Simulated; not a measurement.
Numerical settings for neutral roentgenium, [Rn] 5f14 6d10 7s1. Method: Dirac Kohn-Sham, BLYP, spin-unpolarised, spherical densities, finite nucleus; Fermi nuclear charge, rms radius 6.05 fm (estimated from 0.836 A^(1/3) + 0.57 fm); computed with a radial shooting solver on a logarithmic mesh with Libxc functionals. The defaults (mesh step 0.008 in ln r, mesh end at 40 bohr or more with all orbitals vanishing there, Anderson mixing 0.5 over 9 steps, residual threshold near 1e-9 with the energy settled to 1e-9 hartree or 1e-11 of itself, here a cap of 59 iterations) give E = -46199.150 hartree and 6d5/2 at -5.329 eV in 15 iterations. Run on one thread of a shared host, so times are rough (Intel(R) Xeon(R) 6975P-C): 0.16 s of CPU time, 0.16 s wall, 15 iterations on 2440 mesh points. Changes against that run (0 stands for a change within the tolerance of the run):

| setting | iterations | converged | E (mhartree) | e(6d5/2) (meV) | CPU (s) |
|---|---|---|---|---|---|
| mesh step in ln r 0.12 | 4 | no | diverged | - | 0.01 |
| mesh step in ln r 0.08 | 2 | no | diverged | - | 0.02 |
| mesh step in ln r 0.03 | 15 | yes | +0.0489 | 0 | 0.05 |
| mesh end (bohr) 12 | 15 | yes | +0.00473 | +0.672 | 0.15 |
| mesh end (bohr) 400 | 15 | yes | 0 | 0 | 0.16 |
| residual threshold 1e-16 | 59 | no | 0 | 0 | 0.32 |
| residual threshold 1e-05 | 11 | yes | 0 | -0.214 | 0.14 |
| mixing 1.5 | 16 | yes | 0 | 0 | 0.18 |
| linear mixing, mixing 0.05 | 59 | no | +6.68 | -244 | 0.57 |
| linear mixing, mixing 1 | 59 | no | +3.69e+05 | -1.03e+06 | 2.6 |
| mixing history 2 | 23 | yes | 0 | 0 | 0.28 |
| iteration cap 8 | 8 | no | 0 | +7.01 | 0.13 |

No run marked as converged misses the energy by more than 1 mhartree. A mesh that ends early acts as a hard wall.
